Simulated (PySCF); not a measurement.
The aim was a calculation of C3H3 (SMILES C#C[CH2]), doublet (typed; the unrestricted solution is spin-contaminated), at a GFN2-xTB geometry with CCSD/def2-SV(P) (PySCF).

The PySCF input:
```python
from pyscf import gto, scf, cc

mol = gto.Mole()
mol.atom = '''
    C     0.001157    0.010032    0.110390
    C     0.013887    0.120383    1.324638
    C    -0.012957   -0.112321   -1.235932
    H     0.024832    0.215262    2.368646
    H     0.902258   -0.245552   -1.783665
    H    -0.939613   -0.078273   -1.779558
'''
mol.basis = 'def2-sv(p)'
mol.charge = 1
mol.spin = 1
mol.verbose = 4
mol.build()

mf = scf.UHF(mol)
mf.kernel()

mycc = cc.CCSD(mf)
mycc.kernel()
print('E(CCSD) = %.10f' % mycc.e_tot)
```

The log (banner, timings and long lists left out):

```
Traceback (most recent call last):
  File "input.py", line 16, in <module>
  File "site-packages/pyscf/gto/mole.py", line 2604, in build
  File "site-packages/pyscf/gto/mole.py", line 2392, in nelec
RuntimeError: Electron number 20 and spin 1 are not consistent
Note mol.spin = 2S = Nalpha - Nbeta, not 2S+1
```

Question: Diagnose this run.

Answer: The charge was typed as 1. The program stops before any SCF cycle: `RuntimeError: Electron number 20 and spin 1 are not consistent`. Mend: charge=0.
```diff
 mol.basis = 'def2-sv(p)'
-mol.charge = 1
+mol.charge = 0
 mol.spin = 1
```
The mended run converges to -115.52943 Eh.
